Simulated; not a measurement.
Spin states of InF, started from a rough parent molecule geometry. Each multiplicity (1, 3) was relaxed separately from this start (or a copy with other small noise):

```xyz
2

In    -0.5545    -0.4514    -0.7527
F      0.5545     0.4514     0.7527
```

Charge 0. Energies are electronic, without zero-point terms. Runs at multiplicity 5 are not shown (unconverged, doubtful or too high), so this orders the listed states alone. The multiplicity alone is fixed; the spatial state is the one that the search reached.

**Question.** Which multiplicity is lowest with PBE0/def2-TZVP with def2 ECPs (unrestricted), and by how much?

**Answer.** Singlet < triplet. The singlet lies lowest; the triplet follows 85.6 kcal/mol above it.

```
state    ΔE (kcal/mol)  <S²>  point group     bonding  Hessian
-------  -------------  ----  -----------  ----------  -------
singlet            0.0  0.00          C∞v  same bonds  minimum
triplet           85.6  2.00          C∞v  same bonds  minimum
```

- singlet: Bonds (Å): In1–F2 1.994.
- triplet: Bonds (Å): In1–F2 1.961.

Spin–orbit coupling is left out, which matters for heavy atoms.
